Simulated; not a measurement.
Q: Predict a relaxed structure of MgMe(vinyl) (C3H6Mg), charge 0, singlet, at PBE-D4/def2-SVP.

A: 
Cartesian coordinates in Å:
```
Mg -0.481 -0.102 -0.265
C -1.239 -1.321 -1.805
H -1.022 -2.397 -1.631
H -0.806 -1.062 -2.795
H -2.343 -1.225 -1.901
C 0.291 1.104 1.270
C 1.591 1.070 1.650
H -0.333 1.825 1.840
H 2.339 0.403 1.178
H 2.004 1.706 2.460
```
 This is one stationary point.

The PBE-D4/def2-SVP relaxation behind this (10 atoms in its input) took 3.5 s of wall time on 4 threads of Arm Neoverse V1. The host was shared, and the program was a development build.
